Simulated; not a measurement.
Born–Oppenheimer molecular dynamics of CH3AlClFO2 (9 atoms, charge 0, multiplicity 1). It starts from a relaxed structure.

Theory: RKS r2SCANh-D4/STO-3G.

```yaml
ensemble: NVT, Langevin thermostat
time_step: 0.5 fs
steps_asked: 197
set_temperature: 500 K
friction: 0.005 /fs
masses: H 2.014 u
seed: 94271
```

First frame:

```xyz
9
Properties=species:S:1:pos:R:3
O 1.787 -0.807 0.715
C 0.611 -0.604 -0.034
F -0.599 -0.409 0.916
Cl 0.201 -2.337 -0.750
O 0.493 0.471 -0.819
Al -1.170 0.920 -0.225
H 2.206 0.125 0.697
H -1.147 2.207 0.527
H -2.294 0.389 -1.045
```

(1) What does the run give?

(2) What happens to the structure?

(3) How do temperature and energy run in time?

Answers

(1) All steps were run.

| Property | Result |
| --- | --- |
| steps done | 197 |
| time covered | 98.5 fs |
| mean temperature over the second half | 296 K |
| spread of the potential energy over the second half | 5.6 meV per atom |
| mean potential energy of the second half above the start | 36.0 meV per atom |

The mean temperature of the second half is 41 % below the set value. A run of 0.099 ps of so small a system gives no equilibrium averages. Limits of this set-up: minimal basis.

(2) The same pairs are bonded in the first frame and the last. Pairs count as bonded within 1.25 times the sum of covalent radii (0.12 Å more for H–H). The details hang on the random start.

(3) 
```csv
time (fs),T (K),potential energy less start (eV)
0.0,444,0.000
4.5,197,0.230
9.0,252,0.182
13.5,203,0.239
18.0,190,0.262
22.5,166,0.302
27.0,225,0.210
31.5,156,0.280
36.0,251,0.186
40.5,278,0.222
45.0,274,0.268
49.5,310,0.268
54.0,348,0.257
58.5,239,0.351
63.0,313,0.300
67.5,357,0.312
72.0,264,0.420
76.5,291,0.373
81.0,354,0.268
85.5,297,0.338
90.0,297,0.313
94.5,258,0.306
```

The run took 22 min on 1 CPU thread of a shared host.
